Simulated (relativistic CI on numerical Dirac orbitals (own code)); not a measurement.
Computed by Dirac-Coulomb-Breit CI, KLI orbitals optimised for each configuration, model QED (radiative potential, 1s self-energy scaled to tabulated hydrogen-like ionisation energies), unscaled Slater integrals (own radial code, finite nucleus).

The strongest absorption lines from the ground level of an ion, among the configurations computed and to levels below about 760 eV (vacuum wavelength in Å, gf): 21.380 (0.17), 31.018 (1.3), 35.448 (0.089), 38.625 (1.4), 43.911 (2.3), 50.058 (11), 61.890 (0.62), 68.646 (9.5e-05).

Which ion is it?
A. Fl³⁶⁺
B. Rg³³⁺
C. Hs³⁰⁺
D. Hs³²⁺

C. Hs³⁰⁺ has 78 electrons and the ground level 5s²5p⁶5d¹⁰ ¹S0; the strongest line goes to 5s²5p⁶5d⁹5f ¹P°1. The pattern of lines fixes the number of electrons, and along that sequence the line energies rise steadily with the charge (about as its square where n changes within one kind of shell, about linearly where n is kept but much faster in heavy ions where fine structure, which grows about as Z⁴, sets the gap, and irregularly where shells cross), which fixes Z. Configurations outside the model, such as inner-shell arrays, can give stronger lines. At this charge energies of transitions that change n are usually good to better than 1 %, and those within a shell (Δn = 0) to a few per cent.

LS names give the leading component of a level, which can be under half, so a name can repeat, a term be missing and a line seem to break the LS rules.

The run behind this needed 0.67 s of wall time on one thread of Intel Xeon 6975P-C (Granite Rapids). The host was shared, so the time is rough.
